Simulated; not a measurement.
Energy profile

The step: CH₅N ([CH3][NH2]) + SiCl₂ → CH₅Cl₂NSi ([CH3][NH][SiH]([Cl])[Cl]); bonds formed: Si1–H4; dative contacts that become bonds: Si1–N5; bonds broken: H4–N5 (atoms numbered as in the saddle structure below).

| atom | x (Å) | y (Å) | z (Å) |
| --- | --- | --- | --- |
| Si1 | -0.3176 | -1.4855 | -0.4174 |
| Cl2 | 1.5535 | -2.1528 | 0.2056 |
| Cl3 | -0.3817 | -1.7804 | -2.4701 |
| H4 | -1.4396 | -0.4257 | 0.0395 |
| N5 | -0.3136 | 0.3494 | -0.3628 |
| C6 | 0.1952 | 1.0284 | 0.8154 |
| H7 | -0.2704 | 0.8942 | -1.2194 |
| H8 | 1.2809 | 1.1423 | 0.7743 |
| H9 | -0.0385 | 0.4216 | 1.6965 |
| H10 | -0.2683 | 2.0085 | 0.9384 |

Electronic energies by CCSD(T) at an estimated basis limit (MP2 extrapolated from triple and quadruple zeta, plus CCSD(T) − MP2 in triple zeta), on PBE0-D4/def2-TZVP structures; CH5Cl2NSi, closed shell; no counterpoise correction. Program: an electronic-structure code. Basis: def2-TZVPP and def2-QZVPP. Cores are frozen in the correlated methods. Extrapolation: Hartree–Fock as exp(−7.88 √X), correlation as X^−2.97.

**Question.** Give the profile in kJ/mol, counted from the separated reactants. (To be estimated.)

**Answer.** The calculation gives:
| point | kJ/mol |
| --- | --- |
| separated: SiCl2 (linked as [Cl][Si][Cl]; Si1, Cl2, Cl3; singlet) + CH5N (linked as [CH3][NH2]; H4, N5, C6, H7, H8, H9, H10; singlet) | 0.0 |
| start structure | -118.4 |
| saddle | 73.0 |
| end structure | -219.2 |

The T1 diagnostic stays at or below 0.013. The restricted Hartree–Fock reference is unstable towards an unrestricted one at one or more of these structures.

Losses and insertions of silylenes and their heavier kin drive the gas-phase chemistry of silicon and germanium vapour deposition.

For scale, one of the runs: CCSD(T)/def2-TZVPP, 258 basis functions, launched by `dft run in.yaml --threads 8 --pin off --events-out ev --progress --plain --max-ram 19148MiB`. Hardware: 8 CPU threads of an AMD EPYC 9R45, shared host. Wall time 25 s; peak host memory 5.6 GiB.
